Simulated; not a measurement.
Ideal-gas functions of `B[SiH](F)Br` at 800 K and 1 bar, from a frequency run at PBE0-D4/def2-TZVP.

Molar mass 140.82 g/mol, point group C1 (symmetry number 1), electronic degeneracy 1, moments of inertia 82.234, 225.431, 276.837 u Å². Harmonic wavenumbers (cm⁻¹, unscaled): 54, 184, 227, 388, 488, 588, 690, 693, 841, 882, 930, 1132, 2263, 2607, 2711.

Use S(trans) = R[1.5 ln M + 2.5 ln T − 1.1517]; rotational temperatures θ = 24.2544 K / I; S(rot) = R[ln(√π/σ · √(T³/θAθBθC)) + 1.5]; for each mode x = 1.438777 ν̃/T, S = R[x/(eˣ − 1) − ln(1 − e⁻ˣ)] and H = RT x/(eˣ − 1); 1 cm⁻¹ = 0.0119627 kJ/mol; R = 8.31446 J/(mol·K).

By hand: the entropy, in J/(mol·K).

Translation 191.1. Rotation: θ = 0.2949, 0.1076, 0.0876 K, giving 125.1. Vibration, mode by mode: 27.71, 17.55, 15.82, 11.47, 9.66, 8.23, 7.03, 7.00, 5.62, 5.30, 4.94, 3.71, 0.73, 0.44, 0.38, in all 125.6. Electronic 0.0. Sum 441.8 J/(mol·K).

By hand: H − E and G − E in kJ/mol, counted from the electronic energy.

Zero-point energy ½ × 14678 × 0.0119627 = 87.8; thermal vibration 47.7; translation, rotation and pV give 4 RT = 26.6. H − E = 162.1 kJ/mol, and G − E = 162.1 − 800 × 441.8/1000 = -191.3 kJ/mol.

Vibration gives 28 % of the entropy, 27.7 J/(mol·K) of it from the mode under 150 cm⁻¹: soft modes count most, and the harmonic formula is weakest for them. The sum counts one conformer and one mirror image; others add a mixing term.

Wall-clock times of runs on this molecule (7 atoms): PBE0-D4/def2-TZVP relaxation, 49 s; PBE0-D4/def2-TZVP vibrational analysis, 2.3 min. They ran on 2 threads of Arm Neoverse V1. The hosts were shared, and the program was a development build.
